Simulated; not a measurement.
**Reading a saddle point**

A first-order saddle point of C₂H₈BNS, singlet, PBE0-D4/def2-TZVP, with one imaginary mode of 1349i cm⁻¹:

B1  (-0.749, 1.047, 0.817)
N2  (0.191, 0.104, 0.065)
C3  (0.210, -1.261, 0.567)
C4  (0.091, 0.177, -1.384)
S5  (0.307, 2.196, 1.598)
H6  (1.006, 1.066, 0.724)
H7  (-1.937, 0.923, 0.800)
H8  (1.035, -1.814, 0.108)
H9  (0.360, -1.250, 1.649)
H10  (-0.727, -1.789, 0.350)
H11  (0.155, 1.220, -1.702)
H12  (0.914, -0.378, -1.842)
H13  (-0.856, -0.241, -1.750)
(Å)

Program: an electronic-structure code. Basis: def2-TZVPP and def2-QZVPP. Cores are frozen in the correlated methods. Extrapolation: Hartree–Fock as exp(−7.88 √X), correlation as X^−2.97.

**Question.** Which contacts change along the imaginary mode, and what lies on either side? (A judgement: the text doesn't fix the answer.)

**Answer.** The calculation gives: The step is C₂H₈BNS ([CH3][N]([CH3])[BH][SH]) → BHS ([BH][S]) + C₂H₇N (CNC) (still joined by a long B–N bond), with the molecules in contact on both sides. Shortening one way: N2–H6; lengthening the same way: B1–N2, S5–H6.
```tsv
pair	one side (Å)	saddle (Å)	other side (Å)
N2–H6	2.95	1.42	1.02
B1–N2	1.39	1.53	1.61
S5–H6	1.34	1.59	2.61
```

**Question.** Which side is lower, and how far does the saddle lie above each? (To be estimated.)

**Answer.** The calculation gives: The side with B1–N2, S5–H6 short is lower by 0.802 eV; the saddle lies 1.816 eV above it and 1.013 eV above the other (CCSD(T) at an estimated basis limit (MP2 extrapolated from triple and quadruple zeta, plus CCSD(T) − MP2 in triple zeta); electronic energies).

No T1 diagnostic of these runs exceeds 0.016.

Labels in which every atom is bracketed show which atoms are joined, not bond orders.

For scale, one of the runs: CCSD(T)/def2-TZVPP, 278 basis functions, launched by `dft run in.yaml --threads 8 --pin off --events-out ev --progress --plain --max-ram 19148MiB`. Hardware: 8 CPU threads of an AMD EPYC 9R45, shared host. Wall time 37 s; peak host memory 7.9 GiB.
